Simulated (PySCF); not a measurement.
4-methoxybenzylamine, C₈H₁₁NO

Cartesian coordinates in Å; atom numbers follow the order of the lines, from 1:
```xyz
21

C     3.6519    0.1970    0.7572
O     2.9287   -0.0742   -0.4082
C     1.5790   -0.0236   -0.3617
C     0.9071   -0.3089   -1.5579
C    -0.4791   -0.2861   -1.6023
C    -1.2397    0.0268   -0.4679
C    -2.7457    0.1007   -0.5374
N    -3.3649   -0.1758    0.7414
C    -0.5596    0.3045    0.7172
C     0.8345    0.2809    0.7822
H     3.4663    1.2204    1.1298
H     4.7148    0.1025    0.4995
H     3.4171   -0.5191    1.5651
H     1.5024   -0.5546   -2.4395
H    -0.9864   -0.5214   -2.5430
H    -3.0351    1.1262   -0.8325
H    -3.0852   -0.5527   -1.3694
H    -4.3682   -0.0177    0.6997
H    -3.2241   -1.1504    1.0009
H    -1.1482    0.5348    1.6081
H     1.3271    0.5008    1.7299
```

The calculation used PySCF 2.14.0, quadratic response CAM-B3LYP/aug-cc-pVDZ first hyperpolarisability, Taylor convention, gas phase. Geometry: PBE0-D3(BJ)/def2-SVP.

(1) Give the tensor of the second harmonic β(−2ω;ω,ω) at 1064 nm in the axes of these coordinates.

Answers

(1) In au, Taylor convention; rows are the first index (the induced dipole):
|  | xx | yy | zz | xy | xz | yz |
| --- | --- | --- | --- | --- | --- | --- |
| x | +387.7 | +16.9 | -29.8 | -4.7 | +0.2 | -14.5 |
| y | -2.9 | -6.5 | +15.3 | +14.3 | -11.3 | -43.0 |
| z | +0.6 | -42.3 | +14.1 | -10.7 | -24.7 | +15.3 |

Norm of βᵢ = ⅓ Σⱼ (βᵢⱼⱼ + βⱼᵢⱼ + βⱼⱼᵢ): 377.6 au, hyper-Rayleigh value 161.6 au.

Time and hardware: the PySCF run behind this (21 atoms in its input) needed 1.9 min (wall time) on one thread of Arm Neoverse V1, with a peak memory of 1.5 GiB. The host was shared with other jobs.
